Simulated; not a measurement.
Computed with an electronic-structure code on PBE0-D4/def2-TZVP structures; ΔE is electronic, products minus reactants. CCSD(T)/CBS is the MP2 limit (def2-TZVPP, def2-QZVPP) plus CCSD(T) − MP2 in def2-TZVPP, frozen cores. This one scheme is used for every species. Functionals use def2-TZVPP. Each species was taken in one conformer, which may not be the lowest.

Reaction (formal exchange of groups at a B–C bond): `CCB(O)O` + `c1ccsc1` → `OB(O)c1ccsc1` + `CC`

`CCB(O)O`:

```xyz
12

C     1.237    0.702    0.566
C     0.527    0.023   -0.599
B    -0.934   -0.490   -0.308
O    -1.559   -0.360    0.904
O    -1.628   -1.099   -1.310
H     2.243    1.032    0.297
H     0.694    1.590    0.908
H     1.344    0.028    1.422
H     1.115   -0.831   -0.955
H     0.479    0.699   -1.460
H    -1.014    0.077    1.561
H    -2.505   -1.372   -1.025
```

`c1ccsc1`:

Z-matrix (Å, degrees):
```
C
C 1 1.364
C 1 1.417 2 112.4
H 1 1.082 2 123.4 3 180.0
S 2 1.705 1 111.4 3 0.0
H 2 1.079 1 128.2 3 180.0
C 3 1.364 1 112.5 2 -0.0
H 3 1.082 1 124.1 2 180.0
H 7 1.079 3 128.2 1 180.0
```

`OB(O)c1ccsc1`:

Z-matrix (Å, degrees):
```
B
O 1 1.369
C 1 1.555 2 123.6
O 1 1.363 2 117.7 3 180.0
H 2 0.958 1 113.8 3 -0.0
C 3 1.426 1 126.9 2 -0.1
C 3 1.372 1 122.5 2 179.9
H 4 0.961 1 111.9 2 -0.0
C 6 1.361 3 113.6 1 180.0
H 6 1.084 3 124.5 1 -0.0
S 7 1.698 3 112.6 1 -180.0
H 7 1.080 3 126.9 1 0.0
H 9 1.079 6 128.4 3 180.0
```

`CC`:

Cartesian coordinates in Å:
```
C 0.522 0.233 -0.500
C -0.522 -0.233 0.500
H 0.984 1.172 -0.185
H 1.322 -0.503 -0.614
H 0.084 0.398 -1.487
H -0.984 -1.172 0.185
H -1.321 0.503 0.614
H -0.084 -0.398 1.487
```

```json
{"level": "B2PLYP", "ΔE (eV)": "-0.27"}
{"level": "CCSD(T)/def2-TZVPP", "ΔE (eV)": "-0.26"}
{"level": "MP2/CBS(def2)", "ΔE (eV)": "-0.27"}
{"level": "CCSD/CBS(def2)", "ΔE (eV)": "-0.23"}
```

Q: What does CCSD(T)/CBS give? (An estimate is asked.)

A: Computed: -0.25 eV. The listed levels differ from it by -0.02, -0.01, -0.02, 0.02 eV.

Largest T1 diagnostic among the species: 0.013.

The D4 term adds −0.04 eV with B3LYP and −0.02 eV with PBE0; it sums over pairs of atoms, weighted by their polarisabilities, and B3LYP, whose exchange is more repulsive, gets the larger term.

B3LYP here is the variant with VWN-RPA as its local correlation; programs differ in this.

CCSD(T)/CBS has its own doubt, a few kJ/mol and more with outer-core shells, so smaller differences from it don't rank the levels.

Wall-clock times of runs on species here (8 to 13 atoms): PBE0-D4/def2-TZVPP single point (4 runs), 0.65 to 4.1 s each on 2 to 4 threads, plus one NVIDIA H100 GPU for one of the runs; PBE0-D4/def2-TZVP relaxation (4 runs), 2.7 to 37 s each on 2 to 4 threads, plus one NVIDIA H100 GPU for one of the runs; CCSD(T)/def2-TZVPP single point (4 runs), 6 s to 2.9 min each on 2 to 4 threads, plus one NVIDIA H100 GPU for one of the runs; CCSD(T)/def2-QZVPP single point, 4.8 min on 2 threads. They ran on various AMD EPYC and Intel Xeon processors (where recorded). Some hosts and some GPUs were shared with other jobs. The program was a development build.
